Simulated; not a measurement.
Fe+, configuration [Ar] 3d6 4s1. Calculated with a radial shooting solver on a logarithmic mesh with Libxc functionals: Dirac Kohn-Sham, exchange-only LDA, spin-unpolarised, spherical densities, finite nucleus; open shells fill j = l - 1/2 first; Fermi nuclear charge, rms radius 3.7377 fm.

Unscreened Slater integrals over Kohn-Sham orbitals (eV). Large and small components are both included.

F0(4s1/2,4s1/2): 8.9980
F0(4s1/2,3d5/2): 11.303
G2(4s1/2,3d5/2): 1.5296
F0(4s1/2,3d3/2): 11.311
G2(4s1/2,3d3/2): 1.5137
F0(4s1/2,3p3/2): 11.623
G1(4s1/2,3p3/2): 0.68803
F0(3d5/2,3d5/2): 22.725
F2(3d5/2,3d5/2): 10.233
F4(3d5/2,3d5/2): 6.3143
F0(3d5/2,3d3/2): 22.785
F2(3d5/2,3d3/2): 10.262
G2(3d5/2,3d3/2): 10.255
G4(3d5/2,3d3/2): 6.3279
F0(3d5/2,3p3/2): 25.235
F2(3d5/2,3p3/2): 11.683
G1(3d5/2,3p3/2): 14.483
G3(3d5/2,3p3/2): 8.7079
F0(3d3/2,3d3/2): 22.846
F2(3d3/2,3d3/2): 10.291
F0(3d3/2,3p3/2): 25.310
F2(3d3/2,3p3/2): 11.723
G1(3d3/2,3p3/2): 14.528
G3(3d3/2,3p3/2): 8.7367
F0(3p3/2,3p3/2): 28.529
F2(3p3/2,3p3/2): 14.211

The calculation behind this took 0.1 s of wall time on one thread (processor not recorded).
